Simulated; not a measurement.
Kinetic energies: the exact non-interacting value of the Kohn-Sham orbitals and orbital-free approximations, in hartree. Species: Rf4+ [Rn] 5f14; O4+ [He] 2s2; Mo+ [Kr] 4d5; As [Ar] 3d10 4s2 4p3. Method: non-relativistic Kohn-Sham, LDA (Slater exchange, Perdew-Wang correlation), spin-polarised, spherical densities, point nucleus; computed with a radial shooting solver on a logarithmic mesh with Libxc functionals. Every spin shell is full or empty, so the densities are truly spherical. Functionals are evaluated on that one density, not self-consistently.

exact: Rf4+ 34319.1; O4+ 67.6021; Mo+ 3970.15; As 2230.50
Thomas-Fermi: Rf4+ 32868; O4+ 60.366; Mo+ 3748.7; As 2094.6
TF + vW: Rf4+ 43981; O4+ 120.71; Mo+ 5495.3; As 3158.2
TF + vW/9: Rf4+ 34102; O4+ 67.071; Mo+ 3942.8; As 2212.8
TF + vW/5: Rf4+ 35090; O4+ 72.434; Mo+ 4098.0; As 2307.3
LC94: Rf4+ 34333; O4+ 67.096; Mo+ 3972.8; As 2229.8
APBEK: Rf4+ 34338; O4+ 67.116; Mo+ 3975.4; As 2231.6
revAPBEK: Rf4+ 34378; O4+ 67.637; Mo+ 3983.1; As 2236.7
Perdew 92: Rf4+ 34105; O4+ 67.084; Mo+ 3943.2; As 2213.0
Pearson: Rf4+ 34059; O4+ 64.330; Mo+ 3931.4; As 2204.4
LKT: Rf4+ 39267; O4+ 101.74; Mo+ 4784.1; As 2731.5
PG1: Rf4+ 38167; O4+ 96.858; Mo+ 4611.5; As 2626.6
Ernzerhof: Rf4+ 34165; O4+ 68.388; Mo+ 3955.1; As 2220.8

Timing: 4 timed runs behind this took 0.12 to 0.49 s of wall time each, on one thread (processor not recorded).
